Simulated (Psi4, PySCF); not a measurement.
Here is a job for PySCF.
```python
from pyscf import gto, scf, dft

mol = gto.Mole()
mol.atom = '''
    C     1.308612   -0.668082    0.052672
    C    -0.002269   -0.005917   -0.173843
    C    -1.270293   -0.627103    0.294917
    O     0.060232    1.371573   -0.290969
    H     1.538362   -0.772410    1.120951
    H     1.312213   -1.666400   -0.383086
    H     2.095429   -0.073487   -0.403560
    H    -2.131528   -0.199102   -0.221686
    H    -1.429941   -0.487379    1.374245
    H    -1.249572   -1.697379    0.103190
    H    -0.833119    1.730179   -0.304772
'''
mol.basis = '6-31g*'
mol.charge = 0
mol.spin = 1
mol.verbose = 4
mol.build()

mf = dft.UKS(mol)
mf.xc = 'pbe0'
mf.grids.atom_grid = (99, 590)
mf.grids.prune = None
mf.kernel()
```

Convert this to an input for Psi4.

This is not unique; one that fits is 
```
memory 2 GB

molecule {
0 2
  C     1.30861165   -0.66808246    0.05267166
  C    -0.00226890   -0.00591686   -0.17384347
  C    -1.27029302   -0.62710254    0.29491680
  O     0.06023236    1.37157344   -0.29096905
  H     1.53836213   -0.77241003    1.12095110
  H     1.31221258   -1.66639962   -0.38308611
  H     2.09542902   -0.07348666   -0.40356032
  H    -2.13152788   -0.19910151   -0.22168556
  H    -1.42994138   -0.48737857    1.37424529
  H    -1.24957241   -1.69737896    0.10318956
  H    -0.83311926    1.73017914   -0.30477162
}

set basis 6-31g*
set reference uks
set scf_type pk
set puream true
set d_convergence 1e-8
set dft_radial_points 99
set dft_spherical_points 590

energy('pbe0')
print_variables()
```

Both were run: PySCF gave -193.464651 Eh and Psi4 -193.464651 Eh, 0.000 mEh apart.
